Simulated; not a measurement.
Consider the formal hydrolysis of a C–B bond: `CSCB(N)F` + H₂O → `CSCO` + `NBF`.

Isolated molecules relaxed with PBE0-D4/def2-TZVP; ΔE leaves out vibrations. CCSD(T)/CBS adds triple-zeta CCSD(T) − MP2 to the extrapolated MP2 energy (def2 sets, frozen cores). This one scheme is used for every species. DFT in def2-TZVPP. Each species was taken in one conformer, which may not be the lowest.

`CSCB(N)F`:

```xyz
13

C     1.658   -1.709   -0.549
S     0.661   -0.277   -0.970
C    -0.527   -0.287    0.379
B    -1.339    1.062    0.471
N    -0.905    2.264   -0.076
F    -2.503    1.045    1.144
H     2.428   -1.804   -1.315
H     1.054   -2.619   -0.544
H     2.140   -1.582    0.422
H     0.009   -0.416    1.328
H    -1.214   -1.133    0.282
H    -0.036    2.337   -0.577
H    -1.427    3.119    0.005
```

H₂O:

Cartesian coordinates in Å:
```
O -0.349 -0.049 -0.166
H -0.152 0.022 0.771
H 0.501 0.026 -0.605
```

`CSCO`:

Cartesian coordinates in Å:
```
C 1.279 -0.421 0.749
S -0.482 -0.779 0.843
C -1.021 -0.034 -0.707
O -0.871 1.356 -0.769
H 1.719 -0.707 1.704
H 1.753 -0.998 -0.047
H 1.442 0.644 0.585
H -2.065 -0.350 -0.822
H -0.440 -0.445 -1.535
H -1.314 1.734 -0.002
```

`NBF`:

Cartesian coordinates in Å:
```
N 0.113 0.059 -0.717
B -0.147 -0.066 0.642
F 0.835 0.166 1.520
H -0.588 -0.103 -1.416
H 1.015 0.319 -1.079
H -1.228 -0.376 1.051
```

| level | ΔE (kJ/mol) |
| --- | --- |
| PBE0-D4 | 81.7 |
| ωB97X-V | 76.7 |
| PBE0 | 77.7 |
| HF/def2-TZVPP | 68.8 |
| MP2/def2-TZVPP | 88.5 |
| CCSD/def2-TZVPP | 82.5 |
| CCSD(T)/def2-TZVPP | 82.9 |
| HF/def2-QZVPP | 69.0 |

Q: What does CCSD(T)/CBS give? (Estimate.)

A: Computed: +87.2 kJ/mol. The listed levels differ from it by -5.5, -10.5, -9.5, -18.4, 1.3, -4.7, -4.3, -18.2 kJ/mol.

Largest T1 diagnostic among the species: 0.012.

In def2-TZVPP, CCSD(T) changes the Hartree–Fock value by +14.1 kJ/mol (the triples alone add +0.4 kJ/mol) and MP2 changes it by +19.8 kJ/mol. From PBE to PBE0 (25 % exact exchange), in def2-TZVPP and without D4, ΔE moves by +5.9 kJ/mol.

CCSD(T)/CBS has its own doubt, a few kJ/mol and more with outer-core shells, so smaller differences from it don't rank the levels.

Wall-clock times of runs on species here (3 to 13 atoms): PBE0-D4/def2-TZVPP single point (4 runs), 0.2 to 3.3 s each on 2 threads, plus one NVIDIA H100 GPU for one of the runs; CCSD(T)/def2-TZVPP single point (4 runs), 0.3 to 92 s each on 2 threads, plus one NVIDIA H100 GPU for one of the runs; PBE0-D4/def2-TZVP relaxation (4 runs), 0.8 to 26 s each on 2 threads, plus one NVIDIA H100 GPU for one of the runs; CCSD(T)/def2-QZVPP single point (2 runs), 1.4 s to 2.8 min each on 2 threads. They ran on AMD EPYC 7B13 or AMD EPYC 7R13 (where recorded). Some hosts and some GPUs were shared, and the program was a development build.
